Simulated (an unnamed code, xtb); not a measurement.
One start relaxed at several levels (xtb for GFN2-xTB, else the unnamed code in def2-SVP; the unnamed code runs restricted): Si(Me)3(NMe2), start shape: square planar, trans C/C, C/N.

```xyz
22

C      2.0596    -0.4124     0.6759
N      1.0599    -0.0560    -0.3024
C      1.3998    -0.5597    -1.6108
Si    -0.5857     0.2426     0.1514
C     -0.4845    -1.1680     1.4462
C     -2.3943     0.5707     0.6503
C     -0.6862     1.6445    -1.1354
H      1.8250     0.0478     1.6302
H      2.1256    -1.4980     0.8135
H      3.0367    -0.0528     0.3460
H      1.4265    -1.6555    -1.6334
H      0.6746    -0.2154    -2.3408
H      2.3869    -0.1919    -1.8993
H      0.5208    -1.2661     1.8476
H     -1.1528    -0.9921     2.2830
H     -0.7549    -2.1272     1.0128
H     -2.9260     1.1382    -0.1051
H     -2.4623     1.1159     1.5863
H     -2.9207    -0.3680     0.7887
H     -1.7192     1.9303    -1.2999
H     -0.2797     1.3432    -2.0957
H     -0.1493     2.5302    -0.8091
```
Charge 0, spin multiplicity 1.

Bonds are judged by distance (1.2 times the sum of covalent radii, 1.32 for bridging hydrogen, 1.5 where pieces are held stiffly; atoms across a flat four-ring of two O, N, S or halogen bridges, and doubly bridged s-block atoms, are not joined).

```csv
level,first stationary point,lowering from it (kcal/mol),final structure,point group,C–N bonds (Å),C–Si bonds (Å),N–Si bonds (Å),lowest mode (cm⁻¹),"rough cost (core-s, shared machine)"
GFN2-xTB,minimum,0.0,"same bonds, tetrahedral",Cs,1.443,1.905 to 1.918,1.734,41,-
PBE,minimum,0.0,"same bonds, tetrahedral",Cs,1.449,1.894 to 1.902,1.770,25,900
PBE0,minimum,0.0,"same bonds, tetrahedral",Cs,?,?,?,20,2000
```

Problem. Estimate the withheld PBE0 entries.

Solution. 
- PBE0, C–N bonds (Å): 1.440
- PBE0, C–Si bonds (Å): 1.882 to 1.889
- PBE0, N–Si bonds (Å): 1.754
